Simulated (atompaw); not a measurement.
**polonium (Po): one change to a PAW (atompaw) potential, before and after**

atompaw 4.2.0.5 input, output lines left out:

```
Po 84
GGA-PBE scalarrelativistic loggrid 2001 logderivrange -5 5 251
6 6 5 4 0 0
6 1 3.5
0 0 0
c
c
c
c
c
v
c
c
c
c
v
c
c
v
c
2
2.30 1.70 1.65 1.70
y
-0.65
n
y
-0.35
n
y
-1.6
n
custom polynom vanderbiltortho besselshape
3 -0.5 troulliermartins
2.30
1.95
2.30
2.30
2.30
2.30
```

Change: all radii scaled by about 0.96 (s 2.20, p 2.20, d 2.20 bohr); local potential troulliermartins scheme with l = 3 at -0.5 Ry, radius 1.58 bohr; augmentation besselshape compensation charge, radius 1.62 bohr; PAW radius 2.20 bohr; waves and projectors: custom polynom vanderbiltortho; core correction smooth core density matched at 1.62 bohr.

Cutoffs: the cutoffs (Ry, on a coarse ladder) from which the occupation-weighted sum of valence levels, in a spherical-Bessel basis at the reference potential, stays within 10 and 1 mRy of its value at 400 Ry; they do not see the model core or the augmentation charge, which bear on the density cutoff.

Question: What does the change do?

Answer: The potential gets harder (30 Ry and 50 Ry → 35 Ry and 50 Ry); both files keep a bound ghost (p, s). A smaller radius makes the pseudo-wave follow the all-electron one further in, where it bends more sharply, so more plane waves are needed.

| quantity | base | changed |
| --- | --- | --- |
| cutoff, loose | 30 Ry | 35 Ry |
| cutoff, tight | 50 Ry | 50 Ry |
| loose cutoff by channel (10 mRy a level) | s 12 Ry, p 6 Ry, d 18 Ry | s 6 Ry, p 6 Ry, d 18 Ry |
| bound ghosts | s, p | p, s |
| lowest overlap eigenvalue by channel | s 0.02, p 0.24, d 0.90 | s 0.03, p 0.32, d 0.90 |

 A true bound ghost makes a file unfit for plane-wave use even where its test errors are small: the radial tests pick states by their node count and pass the ghost by. The cutoffs see the waves, projectors and local potential, not the compensation charge or the core.

Two timed runs behind this took 7.8 s of wall time each, on one thread (processor not recorded).
